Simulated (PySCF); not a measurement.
B(H)3(SMe2) cation (C2H9BS), SMILES B.CSC (of its parts, which are bonded in the computed structure), charge +1, multiplicity 2.

Geometry: B3LYP-D3(BJ)/def2-SVP. The multiplicity is an assumed one; no other spin state was optimised. The isomer is the one that the SMILES or the coordinates give; other isomers of the formula were not compared.

Computed with PBE/def2-TZVP run with PySCF.

The molecule is in vacuum.

Computed frontier levels, dipole moment and polarisability:
| Quantity | Value |
|---|---|
| α spin, highest occupied and lowest empty level | -11.79 and -6.07 eV |
| β spin, highest occupied and lowest empty level | -12.89 and -10.38 eV |
| dipole moment about the centre of nuclear charge | 1.41 D |
| mean static polarisability | 62.0 bohr³ (9.19 Å³) |
| polarisability, principal values | 47.8, 63.6, 74.6 bohr³ |
| ⟨S²⟩ | 0.753 (pure state 0.75) |
